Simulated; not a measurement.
The input (input.yaml):

```yaml
crystal:
  periodic: [false, false, false]
  atoms:
    - { symbol: Mg, position_ang: [-0.6204, -0.0811, 0.4575] }
    - { symbol: "N", position_ang: [0.9278, 1.5252, -0.6196] }
    - { symbol: C, position_ang: [-0.2354, -2.0977, 0.814] }
    - { symbol: H, position_ang: [-0.2279, 2.1385, -0.8633] }
    - { symbol: Br, position_ang: [-2.2104, 2.258, -0.6836] }
    - { symbol: H, position_ang: [1.3409, 1.4005, -1.538] }
    - { symbol: H, position_ang: [1.4768, 2.2339, -0.1436] }
    - { symbol: H, position_ang: [0.7727, -2.291, 0.461] }
    - { symbol: H, position_ang: [-0.2952, -2.3684, 1.8629] }
    - { symbol: H, position_ang: [-0.9289, -2.718, 0.2526] }
basis:
  gaussian: { orbitals: def2-SVP }
hamiltonian:
  xc: pbe
relax:
  f_tol: 0.15
  max_steps: 25
  restrain:
    - { distance: [0, 4], at: 2.61, k: 30.0 }
    - { distance: [3, 1], at: 1.02, k: 30.0 }
    - { distance: [0, 1], at: 3.42, k: 30.0 }
    - { distance: [3, 4], at: 2.81, k: 30.0 }
output:
  orbitals: {}
```

Command:

```bash
$ dft run input.yaml --threads 2 --pin off --max-ram 3072MiB --backend cpu --events-out ev --progress --plain --runs-dir out
```

Hardware: 2 threads of Arm Neoverse V1, on a shared host.

Problem. Roughly how long does this run take, and how much memory?

Solution. 18 s, with a peak of 0.15 GiB, for 7 ionic steps.
